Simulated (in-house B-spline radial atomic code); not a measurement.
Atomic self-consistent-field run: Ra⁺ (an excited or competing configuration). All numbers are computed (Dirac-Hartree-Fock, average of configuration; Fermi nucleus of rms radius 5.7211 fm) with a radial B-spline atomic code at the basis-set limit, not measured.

Command:
```bash
python run_scf.py task.json out
```
Settings (nuclear radius in fm, mass in u):
```
Z                88
configuration    [Xe] 4f14 5d10 6s1 6p6 7s2
hamiltonian      dirac
method           hf
spin_polarised   False
nucleus          fermi
rms_radius       5.7211
atomic_mass      226.02541
speed_of_light   137.035999084
```

Output (hartree, bohr):
```
 radial grid: 80 intervals, B-splines of order 8, outer radius 60 bohr

 iter        energy (Eh)    residual
    1      -25023.952031    1.38e+00
    2      -25026.217105    9.49e-02
    3      -25026.328199    3.27e-02
    4      -25026.342065    1.43e-02
    5      -25026.345563    2.97e-03
    6      -25026.345812    7.17e-04
    7      -25026.345845    2.89e-04
    8      -25026.345851    7.13e-05
    9      -25026.345851    1.30e-05
   10      -25026.345851    1.74e-06
   11      -25026.345851    1.43e-07

 total energy                    -25026.34585
 kinetic                           29930.3963
 electron-nucleus                 -63935.2924
 electron-electron                  8978.5503

 first-order corrections (not in the total)
   Gaunt                            35.7359
   retardation                      -3.7805
   frequency dependence             -0.8047
   self-energy                      28.0307
   Uehling                          -6.5425
   Wichmann-Kroll                    0.3304
   recoil                            0.0353

 orbital      occ     eigenvalue          <r>       <r^2>       <1/r>       r_max    small
 1s1/2      2.000     -3846.1924    0.0145652 0.000296347     113.391    0.008786  1.15e-01
 2s1/2      2.000      -713.0935    0.0604344  0.00439548     28.4174     0.05187  2.69e-02
 2p1/2      2.000      -685.5439    0.0492794  0.00306422     28.3276     0.03749  2.69e-02
 2p3/2      4.000      -572.3824    0.0589276  0.00423193     21.6359     0.04588  2.32e-02
 3s1/2      2.000      -180.1272     0.157014   0.0283696     10.3941       0.146  9.17e-03
 3p1/2      2.000      -167.6802     0.148043    0.025662     10.2901      0.1357  9.11e-03
 3p3/2      4.000      -141.6316     0.165412   0.0318189     8.53553      0.1524  8.02e-03
 3d3/2      4.000      -121.7622     0.143276   0.0240996      8.4177      0.1178  7.88e-03
 3d5/2      6.000      -116.4055     0.148473   0.0257526     8.04723      0.1223  7.59e-03
 4s1/2      2.000       -46.1231     0.343478    0.133232     4.42735      0.3264  3.24e-03
 4p1/2      2.000       -40.5605     0.343031    0.133942     4.31662      0.3232  3.14e-03
 4p3/2      4.000       -33.8426     0.377081    0.161553     3.73456      0.3554  2.75e-03
 4d3/2      4.000       -24.8634     0.376727    0.163633     3.54257      0.3447  2.54e-03
 4d5/2      6.000       -23.6050     0.387431    0.172824     3.41363      0.3544  2.43e-03
 5s1/2      2.000       -10.4327     0.737955    0.608322     1.89419      0.6927  9.41e-04
 5p1/2      2.000        -8.2816     0.772677    0.669912     1.78694      0.7169  8.61e-04
 5p3/2      4.000        -6.8082     0.848367    0.807088     1.58071      0.7856  7.38e-04
 4f5/2      6.000       -11.8002     0.384128    0.173707     3.11285      0.3068  2.07e-03
 4f7/2      8.000       -11.4907     0.389614    0.178561     3.06435      0.3112  2.03e-03
 5d3/2      4.000        -3.5469     0.974526     1.07978     1.34998      0.8655  5.60e-04
 5d5/2      6.000        -3.3303      1.00405     1.14582     1.30279      0.8906  5.30e-04
 6s1/2      1.000        -2.0306      1.69386     3.22711    0.776593       1.529  2.10e-04
 6p1/2      2.000        -1.2979       1.8786     3.96185    0.690784       1.678  1.69e-04
 6p3/2      4.000        -1.0527      2.10537     4.97862    0.605085       1.866  1.33e-04
 7s1/2      2.000        -0.3835      4.19744     19.7522    0.304536       3.787  3.90e-05
```

Time taken, with all properties: 1.9 s on 1 thread of Arm Neoverse V1, on a shared host.

For the Dirac Hamiltonian the kinetic term is c α·p + (β - 1)c².
